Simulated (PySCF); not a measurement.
## How exact exchange moves a shielding

Molecule: SMILES [F][Ga]1[CH]=CC[CH2]1, C$_{4}$H$_{6}$FGa.

Molfile (atoms numbered from 1):
```
C4H6FGa
     RDKit          3D

 12 12  0  0  0  0  0  0  0  0999 V2000
   -3.0964    1.1819   -0.6694 F   0  0  0  0  0  0  0  0  0  0  0  0
   -1.4539    0.6585   -0.3398 Ga  0  0  0  0  0  3  0  0  0  0  0  0
    0.2336    1.6007   -0.3491 C   0  0  0  0  0  0  0  0  0  0  0  0
    1.1363    0.6633   -0.0010 C   0  0  0  0  0  0  0  0  0  0  0  0
    0.7691   -0.7765    0.3062 C   0  0  0  0  0  0  0  0  0  0  0  0
   -0.7228   -1.1061    0.1357 C   0  0  0  0  0  0  0  0  0  0  0  0
    0.5370    2.6290   -0.5539 H   0  0  0  0  0  0  0  0  0  0  0  0
    2.2062    0.9030    0.0850 H   0  0  0  0  0  0  0  0  0  0  0  0
    1.1025   -0.9893    1.3380 H   0  0  0  0  0  0  0  0  0  0  0  0
    1.3983   -1.4283   -0.3260 H   0  0  0  0  0  0  0  0  0  0  0  0
   -1.1706   -1.5379    1.0418 H   0  0  0  0  0  0  0  0  0  0  0  0
   -0.8978   -1.8257   -0.6789 H   0  0  0  0  0  0  0  0  0  0  0  0
  1  2  1  0
  2  3  1  0
  3  4  2  0
  4  5  1  0
  5  6  1  0
  6  2  1  0
  3  7  1  0
  4  8  1  0
  5  9  1  0
  5 10  1  0
  6 11  1  0
  6 12  1  0
M  END
```

GIAO shieldings (ppm, equivalent atoms averaged) in PySCF 2.14.0 with density-fitted response routines on the PBE0-D3(BJ)/def2-SVP geometry, basis pcSseg-1, gas phase, non-relativistic:

| functional | exact exchange (%) | σ(F1) | σ(Ga2) | σ(C5) | σ(C6) |
| --- | --- | --- | --- | --- | --- |
| BLYP | 0 | 267.1 | 1180.1 | 140.9 | 173.7 |
| BP86 | 0 | 275.0 | 1182.7 | 146.0 | 178.4 |
| PBE | 0 | 274.6 | 1192.9 | 146.3 | 179.1 |
| B3LYP | 20 | 302.7 | 1238.8 | 146.8 | 179.6 |
| mPW1PW91 | 25 | 318.1 | 1264.5 | 152.1 | 184.7 |
| BHandHLYP | 50 | 344.1 | 1328.3 | 154.1 | 186.9 |
| HF | 100 | 395.1 | 1471.7 | 164.6 | 197.4 |

Q: Fit each shielding as a line in the percentage of exact exchange.

A: σ(F1) = 276.2 + 1.25 x (rms 6.2 ppm); σ(Ga2) = 1185.8 + 2.87 x (rms 4.8 ppm); σ(C5) = 144.5 + 0.20 x (rms 2.0 ppm); σ(C6) = 177.2 + 0.20 x (rms 1.9 ppm). The functionals also differ in their semilocal parts, which the line can't hold; Hartree–Fock has no correlation at all.

Q: What does the line predict for PBE0 (25 %), and what does the run give?

A: σ(F1): 307.4 predicted, 317.4 computed; σ(Ga2): 1257.5 predicted, 1267.8 computed; σ(C5): 149.5 predicted, 153.0 computed; σ(C6): 182.2 predicted, 185.8 computed ppm.

Timing: 8 timed runs behind this (inputs of 12 atoms) needed 12 to 28 s of wall time each (median 23 s), on one thread of Arm Neoverse V1. For example: HF/pcSseg-1 NMR shielding, 12 s; BHandHLYP/pcSseg-1 NMR shielding, 19 s; PBE0/pcSseg-1 NMR shielding, 23 s; mPW1PW91/pcSseg-1 NMR shielding, 23 s; BP86/pcSseg-1 NMR shielding, 28 s; BLYP/pcSseg-1 NMR shielding, 28 s. Each time covers all that its run computed. The hosts were shared with other jobs.
